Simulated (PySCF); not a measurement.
**At⁺ (astatine, charge +1): UHF calculation**

Configuration: [Xe] 4f14 5d10 6s2 6p4, high-spin 3P determinant. Calculation: PySCF 2.14, in aug-cc-pVDZ-PP with ECP60MDF (5s4p3d, 32 functions); a scalar-relativistic core potential.

```json
{
  "Total energy": "-261.022562 hartree",
  "One-electron energy": "-446.4051 hartree",
  "Hartree (Coulomb) energy": "203.4956 hartree",
  "Exchange energy": "-18.1131 hartree",
  "⟨S²⟩": "2.0059",
  "⟨L²⟩": "2.015",
  "Sum of ⟨r⟩": "32.36 bohr",
  "Sum of ⟨r²⟩": "58.13 bohr²",
  "Traceless quadrupole moment −½Σ⟨3z² − r²⟩ along its main axis": "-3.04 e·bohr²",
  "Time after the integrals": "0.09 s of wall time on 1 thread of Neoverse-V2 (shared host)"
}
```

```csv
shell,electrons,mean orbital energy (hartree),spread (hartree),"rms radius, mean of both spins (bohr)"
5s α,1,-8.15103,0,0.851
5s β,1,-8.13319,0,0.851
5p α,3,-5.43920,0.02701,0.960
5p β,3,-5.42455,0.00908,0.960
5d α,5,-2.16116,0.03105,1.20
5d β,5,-2.14511,0.01856,1.20
6s α,1,-1.32086,0,2.09
6s β,1,-1.15110,0,2.09
6p α,3,-0.71031,0.05508,2.65
6p β,1,-0.63037,0,2.65
```

Energies and moments cover only the electrons outside the core potential. Spin-orbit coupling is strong in this species (close to jj coupling), so the high-spin LS determinant is a model state, not a physical level.
